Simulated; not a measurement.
`[CH3][Ge]([CH3])([OH])[F]` + `N=C(O)Cl` → `COC(=N)Cl` + `[CH3][GeH]([OH])[F]`  (substitution at a C–Ge bond)

Isolated molecules relaxed with PBE0-D4/def2-TZVP; ΔE leaves out vibrations. CCSD(T)/CBS adds triple-zeta CCSD(T) − MP2 to the extrapolated MP2 energy (def2 sets, frozen cores). DFT in def2-TZVPP. B3LYP here is the variant with VWN-RPA as its local correlation; programs differ in this. For Ge outer-core shells are correlated without core-valence functions, which leaves a few kJ/mol of doubt a bond. Scalar relativity is left out up to krypton. Each species was taken in one conformer, which may not be the lowest.

| level | ΔE (kcal/mol) | difference from CCSD(T)/CBS |
| --- | --- | --- |
| r2SCANh-D4 | 25.5 | 0.0 |
| CAM-B3LYP-D4 | 23.5 | -2.0 |
| ωB97M-V | 24.9 | -0.6 |
| revPBE | 24.8 | -0.7 |
| BLYP | 23.3 | -2.2 |
| PBE0 | 25.0 | -0.5 |
| B3LYP | 23.7 | -1.8 |
| r2SCAN0 | 25.5 | 0.0 |
| LC-ωPBE | 25.0 | -0.5 |
| RPA@PBE/def2-TZVPP | 23.4 | -2.1 |
| MP2/def2-SVP | 24.2 | -1.3 |
| CCSD/def2-SVP | 22.5 | -3.0 |
| CCSD(T)/def2-SVP | 22.3 | -3.2 |
| MP2/def2-TZVPP | 26.5 | 1.0 |
| SCS-MP2/def2-QZVPP | 25.0 | -0.5 |
| HF/CBS(def2) | 22.2 | -3.3 |
| CCSD(T)/CBS | 25.5 | 0 |

Question: What do rigid-rotor, harmonic-oscillator terms from PBE0-D4/def2-TZVP frequencies (298.15 K, 1 bar) make of the CCSD(T)/CBS value? (An estimate is asked.)

Answer: the program gave: ΔZPE = -0.5 kcal/mol, ΔH = +24.6 kcal/mol, ΔS = -10 J/(mol·K), ΔG = +25.4 kcal/mol.

Largest T1 diagnostic among the species: 0.013.

At CCSD(T), def2-SVP lies −3.2 kcal/mol from the extrapolated value and def2-TZVPP −0.3 kcal/mol. In def2-TZVPP, CCSD(T) changes the Hartree–Fock value by +2.5 kcal/mol (the triples alone add +0.0 kcal/mol) and MP2 changes it by +3.9 kcal/mol. Leaving LDA and LC-ωPBE aside and taking each functional with its dispersion term where it has one, the values, not all of them listed here, spread over 2.1 kcal/mol, from BLYP-D4 to PBE-QIDH. LDA lies −0.8 kcal/mol from PBE without D4.

CCSD(T)/CBS has its own doubt, a few kJ/mol and more with outer-core shells, so smaller differences from it don't rank the levels.

Wall times of runs on species here (6 to 12 atoms): BLYP-D4/def2-TZVPP single point (4 runs), 1.4 to 4 s each on 2 to 4 threads; CCSD(T)/def2-SVP single point (4 runs), 1.4 to 8.5 s each on 2 to 4 threads, plus one NVIDIA H100 GPU for one of the runs; MP2/def2-QZVPP single point (4 runs), 8 to 46 s each on 2 to 4 threads, plus one NVIDIA H100 GPU for one of the runs; PBE0-D4/def2-TZVP vibrational analysis (4 runs), 58 s to 3.1 min each on 2 to 4 threads, plus one NVIDIA H100 GPU for one of the runs. They ran on AMD EPYC 7R13 or Arm Neoverse V1. The hosts and some GPUs were shared, so the times are rough. The program was a development build.
